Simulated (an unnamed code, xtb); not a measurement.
Isomers of CH2B2BrLi in order of energy

3 gas-phase structures of CH2B2BrLi, found in a search over its isomers (lower ones may exist). Each was relaxed with GFN2-xTB:

A. a singlet given by its coordinates
B. a singlet given by its coordinates
C. `[Li]/[B]=C\BBr`, a singlet

A (Å):

```xyz
7

C    -0.9280    0.7767   -0.8219
B    -0.3575    0.5556    0.5419
B    -0.0917   -0.3803   -0.7324
Br    0.7029   -1.9349   -1.7089
Li    0.9821   -1.2775    0.7546
H    -0.4650    1.1522    1.5468
H    -1.5547    1.4224   -1.4053
```

Close contacts (Å): C1–B2 1.49, C1–B3 1.43, B2–B3 1.60, B2–Li5 2.28, B3–Br4 2.00, B3–Li5 2.04, Br4–Li5 2.56, C1–H7 1.07, B2–H6 1.17.

B (Å):

```xyz
7

C    -1.6783   -2.1315    0.8764
B    -0.5415   -2.8919    0.9832
B    -2.8169   -1.3751    0.9919
Br   -1.6762   -2.0925   -3.5475
Li   -1.6744   -2.1137   -1.3263
H     0.4047   -3.5253    1.1115
H    -3.7659   -0.7470    1.1255
```

Close contacts (Å): C1–B2 1.37, C1–B3 1.37, C1–Li5 2.20, B2–Li5 2.69, B3–Li5 2.69, Br4–Li5 2.22, B2–H6 1.15, B3–H7 1.15.

Question: Which do you expect lowest at r2SCAN-D4/def2-SVP//GFN2-xTB, and how would the others follow?

Answer: Calculated order at r2SCAN-D4/def2-SVP//GFN2-xTB: A (0.000), B (0.917), C (1.627) eV.

Energies above the lowest of each column, in eV:

| structure | GFN2-xTB | HF/STO-3G | r2SCAN-D4/def2-SVP//GFN2-xTB |
| --- | --- | --- | --- |
| A | 0.857 | 0.000 | 0.000 |
| B | 0.000 | 0.273 | 0.917 |
| C | 1.192 | 1.661 | 1.627 |

r2SCAN-D4/def2-SVP//GFN2-xTB puts A lowest; GFN2-xTB picks B. Some further structures that were screened fall inside this span and aren't listed. Flexible structures stand in one conformer each, not always the lowest. Frequencies (r2SCAN-D4/def2-SVP) were run for A alone.

Programs: unnamed code, xtb 6.7.1.

Wall-clock times with 7 atoms in the input: unnamed code (10 runs), 0.2 to 76 s each. They ran on one thread of Intel Xeon 6975P-C (Granite Rapids). The hosts were shared with other jobs. The unnamed code was a development build.
